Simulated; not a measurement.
Someone proposes this structure and relaxes it. C2H10Ge2 (intended: SMILES [CH3][GeH2][CH2][GeH3]), torsions set: C1-Ge2-C3-Ge4 = -60 deg, H5-C1-Ge2-C3 = 180 deg, Ge2-C3-Ge4-H12 = -60 deg.

```xyz
14

C     -0.4662     0.0070     1.9405
Ge     0.5044     1.0508     0.6175
C     -0.1546     0.6379    -1.1654
Ge     0.0985    -1.2545    -1.5354
H     -0.0859     0.2470     2.9543
H     -0.3210    -1.0736     1.7365
H     -1.5463     0.2531     1.8841
H      2.0163     0.7205     0.7019
H      0.2875     2.5586     0.9020
H      0.4075     1.2357    -1.9118
H     -1.2336     0.8872    -1.2285
H      1.6063    -1.6030    -1.4530
H     -0.4332    -1.5765    -2.9552
H     -0.6797    -2.0902    -0.4875
```
Charge 0, spin multiplicity 1.

**Question.** Describe the outcome of relaxing it with PBE0/def2-TZVP, restricted as run.

**Answer.** After 16 energy evaluations the energy has fallen by 0.070 eV and the intended bonds are there. The end point (C1): minimum. The set torsions now read -66, -179, -60°.

Final geometry:
```xyz
14

C     -0.5019     0.0915     2.0400
Ge     0.5049     1.0360     0.6563
C     -0.1563     0.5758    -1.1313
Ge     0.1310    -1.2835    -1.6617
H     -0.1321     0.3644     3.0292
H     -0.4033    -0.9880     1.9185
H     -1.5600     0.3522     1.9825
H      2.0009     0.6675     0.7517
H      0.3728     2.5599     0.8694
H      0.3363     1.2198    -1.8638
H     -1.2267     0.7927    -1.1768
H      1.6364    -1.6049    -1.6683
H     -0.4357    -1.5437    -3.0701
H     -0.5664    -2.2397    -0.6757
```

Bonds are judged by distance (1.2 times the sum of covalent radii, 1.32 for bridging hydrogen, 1.5 where pieces are held stiffly; atoms across a flat four-ring of two O, N, S or halogen bridges, and doubly bridged s-block atoms, are not joined).
